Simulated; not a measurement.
Results of a calculation; reference values are marked as such.
The americium ion Am46+, configuration [Kr] 4d10 4f3.

Code: a radial shooting solver on a logarithmic mesh with Libxc functionals. Model: scalar-relativistic Kohn-Sham, exchange-only LDA, spin-polarised, spherical densities, point nucleus; open shells are filled with parallel spins first (spin-orbit coupling, left out, can overturn this in heavy ions).

Energy parts (hartree):
| part | energy |
|---|---|
| total | -29015.0540 |
| kinetic | 34922.2957 |
| electron-nucleus | -70212.4482 |
| Hartree | 6668.4333 |
| exchange | -393.3347 |

Orbitals (lengths in bohr, moments of r in powers of bohr; r(90%) holds 90 % of the orbital's charge):
1s up: occ. 1; eigenvalue (hartree) -4690.294; r(90%) 0.0242
1s down: occ. 1; eigenvalue (hartree) -4690.294; r(90%) 0.0242
2s up: occ. 1; eigenvalue (hartree) -949.1397; r(90%) 0.0853
2s down: occ. 1; eigenvalue (hartree) -949.1272; r(90%) 0.0853
2p up: occ. 3; eigenvalue (hartree) -792.3621; r(90%) 0.0840
2p down: occ. 3; eigenvalue (hartree) -792.3505; r(90%) 0.0840
3s up: occ. 1; eigenvalue (hartree) -297.4801; r(90%) 0.206
3s down: occ. 1; eigenvalue (hartree) -297.2707; r(90%) 0.206
3p up: occ. 3; eigenvalue (hartree) -254.1689; r(90%) 0.217
3p down: occ. 3; eigenvalue (hartree) -253.9467; r(90%) 0.216
3d up: occ. 5; eigenvalue (hartree) -219.0068; r(90%) 0.203
3d down: occ. 5; eigenvalue (hartree) -218.8305; r(90%) 0.203
4s up: occ. 1; eigenvalue (hartree) -125.9480; r(90%) 0.411
4s down: occ. 1; eigenvalue (hartree) -125.6629; r(90%) 0.412
4p up: occ. 3; eigenvalue (hartree) -110.7750; r(90%) 0.441
4p down: occ. 3; eigenvalue (hartree) -110.5118; r(90%) 0.441
4d up: occ. 5; eigenvalue (hartree) -97.00515; r(90%) 0.452
4d down: occ. 5; eigenvalue (hartree) -96.74307; r(90%) 0.452
4f up: occ. 3; eigenvalue (hartree) -84.08101; r(90%) 0.428
4f down: occ. 0; eigenvalue (hartree) -83.76974; r(90%) 0.429

The highest occupied level is 4f up at -2288.0 eV. Spin moment in Bohr magnetons: 3.

Timing: the run behind this took 0.22 s (wall time) on one thread (processor not recorded).
